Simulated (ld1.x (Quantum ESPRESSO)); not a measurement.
What the settings do to the TM semilocal potential of radon

Base potential:

ld1.x (Quantum ESPRESSO) 7.5 input, shortened:

```
&input
   title='Rn', zed=86., rel=1, dft='PZ', iswitch=3,
   config='[Xe] 4f14 5d10 6s2 6p5.5'
 /
 &inputp
   pseudotype=1, tm=.true., lloc=1,
   nlcc=.true., new_core_ps=.true., rcore=1.30
 /
2
6S  1  0   2.00   0.00  1.55  1.55  0.0
6P  2  1   5.50   0.00  2.20  2.20  0.0
 &test
   configts(1)='6s2 6p5.5'
 /
```

All-electron outer shells of the reference configuration (LDA (PZ), scalar-relativistic, ld1.x):

```csv
shell,level (eV),outermost node (bohr),outermost maximum (bohr)
5d,-50.93,0.48,0.94
6s,-26.51,0.90,1.64
6p,-11.91,1.04,2.03
```

Cutoffs, loose and tight: the cutoffs (Ry, on a coarse ladder) from which the occupation-weighted sum of valence levels, in a spherical-Bessel basis at the reference potential, stays within 10 and 1 mRy of its value at 400 Ry. They do not see the model core or the augmentation charge, which bear on the density cutoff. Test errors are all-electron minus pseudo excitation energies from the reference, over the configurations 6s2 6p6; 6s2 6p5; 6s2 6p4; 6s1 6p6; 6s2 6p3; 6s2 6p2 (two spin-polarised tests are not counted in the largest error). A dash means not determined; rows that change the core or the reference have their own tests.

A true bound ghost makes a file unfit for plane-wave use even where its test errors are small: the radial tests pick states by their node count and pass the ghost by.

In the semilocal form every listed channel keeps its own potential, so the choice of the local channel does not act on these tests. It acts once the file is put into the separable form.

A semilocal file is local in each channel, so a ghost entry of none says nothing of the separable form that plane-wave codes build from it.

```csv
change,outcome,"cutoff, loose","cutoff, tight",bound ghosts,largest test error (meV)
base,generated,40 Ry,80 Ry,none,-163
wave 6s (bound): rc 1.55 bohr becomes 6s (bound): rc 1.28 bohr,generated,140 Ry,230 Ry,none,-132
wave 6p (bound): rc 2.20 bohr becomes 6p (bound): rc 1.90 bohr,generated,40 Ry,90 Ry,none,-161
functional PBE,generated,35 Ry,80 Ry,none,-183
reference 6s2 6p6,generated,35 Ry,80 Ry,none,-179
"form changed from semilocal to separable (Kleinman–Bylander), still TM; local potential all-electron potential smoothed inside 1.70 bohr (lloc = -2)",generated,35 Ry,70 Ry,d,-99
local potential the s channel,generated,40 Ry,80 Ry,none,-163
```

Cost: 7 timed runs behind this took 1.4 to 2.4 s of wall time each (median 1.8 s), on one thread (processor not recorded).
